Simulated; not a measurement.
`CC(C)BS` + `[NH2][InH][Cl]` → `CC(C)[NH][InH][Cl]` + `BS`  (substitution at a C–B bond)

Computed with an electronic-structure code on PBE0-D4/def2-TZVP structures; ΔE is electronic, products minus reactants. CBS: MP2 limit from def2 TZ/QZ plus the TZ coupled-cluster correction, frozen cores. This one scheme is used for every species. DFT in def2-TZVPP. B3LYP here is the variant with VWN-RPA as its local correlation; programs differ in this. def2 core potentials past Kr. For In outer-core shells are correlated without core-valence functions, which leaves a few kJ/mol of doubt a bond. One conformer a species, not always the lowest.

`CC(C)BS`:

```xyz
14

C    -1.346   -0.716    0.224
C     0.047   -0.084    0.267
C     1.057   -0.965   -0.474
B     0.018    1.335   -0.398
S     0.521    2.852    0.377
H    -1.699   -0.814   -0.806
H    -1.329   -1.717    0.666
H    -2.082   -0.123    0.772
H     0.361   -0.011    1.315
H     0.788   -1.068   -1.529
H     2.070   -0.555   -0.428
H     1.083   -1.969   -0.039
H    -0.351    1.471   -1.529
H     0.863    2.364    1.584
```

`[NH2][InH][Cl]`:

```xyz
6

N    -0.979   -0.340    0.517
In    0.695   -0.023   -0.520
Cl    1.089    2.278   -0.660
H    -1.184   -1.238    0.927
H    -1.341    0.408    1.087
H     1.719   -1.085   -1.351
```

`CC(C)[NH][InH][Cl]`:

Z-matrix (Å, degrees):
```
C
C 1 1.515
H 1 1.091 2 111.0
H 1 1.096 2 110.6 3 -119.2
H 1 1.094 2 111.3 3 120.1
C 2 1.523 1 110.9 3 58.1
N 2 1.447 1 110.6 3 -177.6
H 2 1.102 1 107.3 3 -59.2
H 6 1.094 2 110.2 1 60.1
H 6 1.094 2 111.2 1 -60.4
H 6 1.093 2 110.9 1 179.6
In 7 1.991 2 130.5 1 -9.1
H 7 1.010 2 113.3 1 -178.8
Cl 12 2.346 7 106.1 2 -173.5
H 12 1.690 7 135.3 2 9.0
```

`BS`:

Z-matrix (Å, degrees):
```
B
S 1 1.765
H 1 1.192 2 115.8
H 1 1.190 2 121.4 3 -180.0
H 2 1.344 1 99.2 3 180.0
```

```json
{"level": "B3LYP", "ΔE (eV)": "0.59"}
{"level": "SCS-MP2/def2-TZVPP", "ΔE (eV)": "0.54"}
```

(1) What does CCSD(T)/CBS give? (Best estimate.)

Largest T1 diagnostic among the species: 0.015.

Answers

(1) The program gave: +0.53 eV. The listed levels differ from it by 0.06, 0.01 eV.

The D4 term adds −0.04 eV with B3LYP and −0.02 eV with PBE0; it sums over pairs of atoms, weighted by their polarisabilities, and B3LYP, whose exchange is more repulsive, gets the larger term.

CCSD(T)/CBS has its own doubt, a few kJ/mol and more with outer-core shells, so smaller differences from it don't rank the levels.

Wall-clock times of runs on species here (5 to 15 atoms): PBE0-D4/def2-TZVPP single point (4 runs), 0.55 to 12 s each on 2 to 4 threads, plus one NVIDIA H100 GPU for one of the runs; PBE0-D4/def2-TZVP relaxation (4 runs), 4.1 to 61 s each on 2 to 4 threads, plus one NVIDIA H100 GPU for one of the runs; CCSD(T)/def2-TZVPP single point (4 runs), 1.5 s to 4.4 min each on 2 to 4 threads, plus one NVIDIA H100 GPU for one of the runs; PBE0-D4/def2-TZVP vibrational analysis (3 runs), 8 s to 3.7 min each on 2 to 4 threads. They ran on AMD EPYC 7R13 or Arm Neoverse V1 (where recorded). Some hosts and some GPUs were shared with other jobs. The program was a development build.
